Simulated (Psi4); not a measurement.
HClO, charge +1, doublet, geometry from GFN2-xTB (a state made from the parent by changing its charge; the spin is typed, not shown lowest); MP2/cc-pVDZ in Psi4.

A correct input:

Here is a job for Psi4.
```
memory 2 GB

molecule mol {
1 2
O    -0.043832    1.021486    0.014691
H    -0.966721    1.402032    0.005034
Cl    0.077493   -0.563172   -0.007209
}

set {
  basis cc-pvdz
  reference uhf
}

energy('mp2')
print_variables()
```

It converges to -534.80810 Eh.

Edit:
```diff
 1 2
-O    -0.043832    1.021486    0.014691
-H    -0.966721    1.402032    0.005034
-Cl    0.077493   -0.563172   -0.007209
+O    -0.04383216    1.02148558    0.01469068
+H    -0.96672120    1.40203158    0.00503415
+Cl   -0.02563341    0.78378701    0.01140567
 }
```

Question: What happens when this is run?

Answer: Atom 3 was placed far too close to atom 1. The run ends without an error, but with the wrong result: -445.30440 Eh against -534.80810 Eh for the correct input (89.50 Eh). Signs: nuclear repulsion 314.09 Eh in place of 53.56 Eh; <S^2> 0.75 in place of 0.77; MP2 correlation energy -0.1997 Eh in place of -0.3233 Eh.

Edit:
```diff
+units bohr
 }
```

Question: Predict the outcome of the edited job.

Answer: Units bohr was typed over coordinates in ångström. The run ends without an error, but with the wrong result: -531.70057 Eh against -534.80810 Eh for the correct input (3.11 Eh). Signs: nuclear repulsion 101.22 Eh in place of 53.56 Eh; <S^2> 0.76 in place of 0.77; MP2 correlation energy -0.2585 Eh in place of -0.3233 Eh.

Edit:
```diff
   reference uhf
+  scf_type ri
 }
```

Question: Predict the outcome of the edited job.

Answer: scf_type has a value that isn't offered. The program stops before any SCF cycle: `Fatal Error: RI is not a valid choice`.

Edit:
```diff
   basis cc-pvdz
-  reference uhf
 }
```

Question: Predict the outcome of the edited job.

Answer: The reference was left at its restricted default for an open shell. The program stops before any SCF cycle: `Fatal Error: RHF: RHF reference is only for singlets.`.
